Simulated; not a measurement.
Geometry (Å), basis def2-TZVPD:
```xyz
17

C      2.46004     0.22084     0.97021
C      1.24233     0.60964     0.13192
C      0.52992    -0.59620    -0.51834
C     -0.74867    -0.28122    -1.22392
C     -1.92438    -0.01951    -0.53228
C     -2.19396     0.01407     0.83211
H      2.95151     1.08923     1.42164
H      2.17108    -0.45563     1.78051
H      3.20563    -0.30426     0.36195
H      0.51318     1.13787     0.75139
H      1.54049     1.30635    -0.65928
H      0.34434    -1.32573     0.29298
H      1.24590    -1.07998    -1.20088
H     -0.73846    -0.21221    -2.30622
H     -2.78675     0.19312    -1.17173
H     -3.20771     0.14396     1.19236
H     -1.43089    -0.17847     1.57911
```

Output of a run of the program:

```
Functional definition: BHLYP
integrals: 0.30 GiB planned
1935 factors; their error is unknown
0.48 GiB of the device are held for the grids
2.04 GiB of device memory are held for the factors and their scratch space
mean field: 2.69 GiB planned
mean field evaluation 1: about -6391.5766 eV, gradient 5.2e1 eV
mean field evaluation 2: about -6372.1778 eV, gradient 7.3e1 eV
mean field evaluation 4: about -6398.1616 eV, gradient 8.1e0 eV
mean field evaluation 8: about -6398.4267 eV, gradient 3.0e-1 eV
mean field evaluation 16: about -6398.4279 eV, gradient 1.1e-3 eV
mean field -6398.42788044 eV, -235.1378875962 hartree, gradient 9.1e-6 eV, S^2 0.000000; 0 other end points of the search recorded, 0 dependent functions left out
the calculation of the forces begins
reference -6398.42811407 eV, -235.1378961817 hartree; 24, 24 occupied and 297, 297 virtual orbitals, 1935 factors
Total energy: -6398.42811407 eV, -235.1378961817 hartree
Atom 0 at     2.460035     0.220836     0.970213 Å, force     0.005714    -0.048798    -0.005531 eV/Å
Atom 1 at     1.242325     0.609643     0.131915 Å, force    -0.042346     0.020225    -0.036601 eV/Å
Atom 2 at     0.529923    -0.596200    -0.518344 Å, force     0.144869    -0.055415     0.133300 eV/Å
Atom 3 at    -0.748665    -0.281216    -1.223920 Å, force    -0.211414     0.119420     0.075541 eV/Å
Atom 4 at    -1.924377    -0.019513    -0.532282 Å, force     0.054650    -0.023737    -0.006119 eV/Å
Atom 5 at    -2.193961     0.014074     0.832113 Å, force     0.026907    -0.079973    -0.140336 eV/Å
Atom 6 at     2.951510     1.089232     1.421639 Å, force    -0.125329    -0.194272    -0.114705 eV/Å
Atom 7 at     2.171079    -0.455626     1.780507 Å, force     0.069990     0.164431    -0.182718 eV/Å
Atom 8 at     3.205631    -0.304256     0.361952 Å, force    -0.172386     0.131629     0.143474 eV/Å
Atom 9 at     0.513181     1.137871     0.751394 Å, force     0.192218    -0.112358    -0.135303 eV/Å
Atom 10 at     1.540488     1.306347    -0.659276 Å, force    -0.052111    -0.161649     0.191970 eV/Å
Atom 11 at     0.344338    -1.325732     0.292978 Å, force     0.041123     0.176097    -0.219865 eV/Å
Atom 12 at     1.245899    -1.079979    -1.200880 Å, force    -0.189455     0.117807     0.151030 eV/Å
Atom 13 at    -0.738458    -0.212211    -2.306224 Å, force    -0.034953    -0.036961     0.265580 eV/Å
Atom 14 at    -2.786749     0.193118    -1.171733 Å, force     0.236814    -0.060315     0.174666 eV/Å
Atom 15 at    -3.207713     0.143958     1.192361 Å, force     0.247586    -0.005245    -0.111548 eV/Å
Atom 16 at    -1.430893    -0.178470     1.579109 Å, force    -0.191878     0.049114    -0.182835 eV/Å
Dipole moment:     1.130589     0.113870     0.064140 e Å
```

Problem. Write an input that produces this run.

Solution. Several could match; the one computed here: 
Input:
```yaml
crystal:
  periodic: [false, false, false]
  atoms:
    - {symbol: C, position_ang: [2.46003528, 0.22083630, 0.97021291]}
    - {symbol: C, position_ang: [1.24232539, 0.60964340, 0.13191540]}
    - {symbol: C, position_ang: [0.52992340, -0.59620046, -0.51834437]}
    - {symbol: C, position_ang: [-0.74866533, -0.28121610, -1.22391995]}
    - {symbol: C, position_ang: [-1.92437651, -0.01951273, -0.53228178]}
    - {symbol: C, position_ang: [-2.19396127, 0.01407411, 0.83211334]}
    - {symbol: H, position_ang: [2.95151029, 1.08923159, 1.42163885]}
    - {symbol: H, position_ang: [2.17107936, -0.45562581, 1.78050744]}
    - {symbol: H, position_ang: [3.20563116, -0.30425582, 0.36195226]}
    - {symbol: H, position_ang: [0.51318065, 1.13787097, 0.75139385]}
    - {symbol: H, position_ang: [1.54048800, 1.30634736, -0.65927618]}
    - {symbol: H, position_ang: [0.34433795, -1.32573213, 0.29297813]}
    - {symbol: H, position_ang: [1.24589925, -1.07997913, -1.20088047]}
    - {symbol: H, position_ang: [-0.73845793, -0.21221139, -2.30622383]}
    - {symbol: H, position_ang: [-2.78674860, 0.19311837, -1.17173343]}
    - {symbol: H, position_ang: [-3.20771265, 0.14395823, 1.19236106]}
    - {symbol: H, position_ang: [-1.43089339, -0.17846956, 1.57910918]}
basis:
  gaussian:
    orbitals: def2-TZVPD
hamiltonian:
  xc: {name: BHLYP}
total_charge: -1
output: {forces: true}
```
